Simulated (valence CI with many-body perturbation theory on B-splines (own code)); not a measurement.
Valence orbitals of Rg98+

Calculated by relativistic CI+MBPT: three valence electrons over a frozen Dirac-Fock core [Ne], radial functions for each j: 11 s, 11 p, 10 d, 8 f, 5 g, 2 h, with the one-electron correlation potential Σ1 (screened to all orders), the two-electron term Σ2, the three-electron term Σ3, Breit, model QED; selected single and double excitations, second order for the rest, scaled by the run's own slope (own B-spline code, finite nucleus).

The last digits are not significant, and no measured levels were compared; by estimate large intervals hold to a few tenths of a per cent, small ones and those within an open d or f shell to about a per cent. The start configuration was taken from a lighter ion of the sequence.

These are the spectroscopic orbitals of the CI (the correlating ones are not listed), shaped by the core and the other valence electrons. h is the expectation value of the core's Dirac-Fock operator, without the valence repulsion; Σ1 is computed up to l = 3 at one energy for each symmetry, that of its lowest orbital but kept below the first core excitation, so for empty shells it is not the orbital's own correlation shift; Breit and QED include the response of the core.

| Orbital | h (hartree) | Σ1 (cm⁻¹) | Breit (cm⁻¹) | QED (cm⁻¹) | ⟨r⟩ (bohr) |
| --- | --- | --- | --- | --- | --- |
| 3s1/2 | -732.03 | -10354 | 242980 | 207656 | 0.1024 |
| 4s1/2 | -389.22 | -3440 | 90437 | 81460 | 0.1945 |
| 5s1/2 | -240.15 | -1572 | 42102 | 39404 | 0.3173 |
| 6s1/2 | -162.58 | -853 | 23212 | 21950 | 0.4702 |
| 7s1/2 | -117.24 | -515 | 14130 | 13440 | 0.6535 |
| 8s1/2 | -88.487 | -335 | 9233 | 8814 | 0.8670 |
| 3p1/2 | -721 | -14580 | 411142 | 55775 | 0.09409 |
| 4p1/2 | -384.77 | -4866 | 153246 | 21427 | 0.1872 |
| 5p1/2 | -237.97 | -2247 | 70190 | 10388 | 0.3106 |
| 6p1/2 | -161.36 | -1225 | 38766 | 5792 | 0.4644 |
| 7p1/2 | -116.48 | -742 | 23626 | 3550 | 0.6484 |
| 8p1/2 | -87.994 | -484 | 15450 | 2330 | 0.8626 |
| 3p3/2 | -612.38 | -8489 | 150459 | 51094 | 0.1135 |
| 4p3/2 | -340.63 | -3175 | 60382 | 21054 | 0.2134 |
| 5p3/2 | -215.99 | -1540 | 36889 | 10604 | 0.3437 |
| 6p3/2 | -148.9 | -865 | 20977 | 6063 | 0.5044 |
| 7p3/2 | -108.76 | -534 | 13044 | 3782 | 0.6954 |
| 8p3/2 | -82.883 | -353 | 8660 | 2516 | 0.9164 |
| 3d3/2 | -600.68 | -11962 | 147276 | -44.3 | 0.09547 |
| 4d3/2 | -336.19 | -3604 | 56598 | 931 | 0.1964 |
| 5d3/2 | -213.81 | -1642 | 27595 | 664 | 0.3277 |
| 6d3/2 | -147.67 | -898 | 15504 | 436 | 0.4892 |
| 7d3/2 | -108 | -547 | 9575 | 293 | 0.6811 |
| 3d5/2 | -580.55 | -8346 | 69051 | 8411 | 0.1007 |
| 4d5/2 | -327.49 | -2464 | 25242 | 4264 | 0.2030 |
| 5d5/2 | -209.34 | -1126 | 12858 | 2328 | 0.3357 |
| 6d5/2 | -145.08 | -619 | 7211 | 1387 | 0.4987 |
| 7d5/2 | -106.38 | -379 | 4454 | 887 | 0.6921 |
| 4f5/2 | -325.43 | -2592 | 5438 | -1149 | 0.1748 |
| 5f5/2 | -208.31 | -1281 | 3788 | -565 | 0.3079 |
| 6f5/2 | -144.49 | -726 | 2265 | -317 | 0.4715 |
| 7f5/2 | -106.01 | -452 | 1511 | -196 | 0.6654 |
| 4f7/2 | -321.65 | -2231 | 2082 | 891 | 0.1781 |
| 5f7/2 | -206.35 | -1088 | 1421 | 481 | 0.3118 |
| 6f7/2 | -143.36 | -614 | 803 | 287 | 0.4759 |
| 7f7/2 | -105.29 | -381 | 534 | 185 | 0.6705 |
| 5g7/2 | -206.2 |  | 129 | -342 | 0.2724 |
| 6g7/2 | -143.27 |  | 128 | -200 | 0.4367 |
| 7g7/2 | -105.23 |  | 95.7 | -126 | 0.6314 |
| 5g9/2 | -205.07 |  | 40.7 | 266 | 0.2749 |
| 6g9/2 | -142.61 |  | 40.0 | 155 | 0.4395 |
| 7g9/2 | -104.82 |  | 28.3 | 97.8 | 0.6345 |
| 6h9/2 | -142.6 |  |  |  | 0.3893 |
| 6h11/2 | -142.16 |  |  |  | 0.3913 |

Among the shells of the start configuration 3s2 3p1, Σ1 is largest in size for 3p1/2, where it is 0.0092 % of h.

Lowest root of each symmetry, sizes in configuration state functions:

```csv
J,Parity,Roots,Reference,Variational,Second order,Change by selected CI (cm⁻¹),Change by second order (cm⁻¹)
1/2,even,18,93,11223,5702,-16529,0
3/2,even,25,146,19373,13233,-11392,0
5/2,even,24,153,22792,17481,-12045,-1
7/2,even,14,118,19112,9253,-10276,-1
9/2,even,8,80,13547,6666,-9150,-2
11/2,even,1,35,5506,6873,-13280,-2
1/2,odd,19,87,11323,9180,-16453,0
3/2,odd,29,139,19677,16293,-13135,0
5/2,odd,25,138,21813,21728,-13113,0
7/2,odd,17,107,19110,29484,-13175,-1
9/2,odd,7,60,12519,19831,-7733,-1
11/2,odd,3,26,9799,13720,-11245,-3
```

Time and hardware: the run behind this needed 76 s of wall time on one thread of Arm Neoverse V1. The host was shared with other jobs, which can slow a run.
